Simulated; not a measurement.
Species: the calcium ion Ca5+. Configuration: [Ne] 3s1 3p3 3d1 (not the ground configuration). Calculated with a radial shooting solver on a logarithmic mesh with Libxc functionals: Dirac Kohn-Sham, RPBE, spin-unpolarised, spherical densities, finite nucleus; open shells fill j = l - 1/2 first; Fermi nuclear charge, rms radius 3.4776 fm.

Spin-orbit splittings of the eigenvalues, e(l+1/2) - e(l-1/2), with zeta = 2 splitting/(2l+1) and mean radii in bohr:

shell  occ.  splitting (eV)  zeta (eV)  <r> j=l-1/2  <r> j=l+1/2
2p        6           3.730      2.486       0.3241       0.3266
3p        3          0.5033     0.3356        1.115        1.120
3d        1         0.05198    0.02079        1.193        1.194

The run behind this needed 0.08 s of wall time on one thread (processor not recorded).
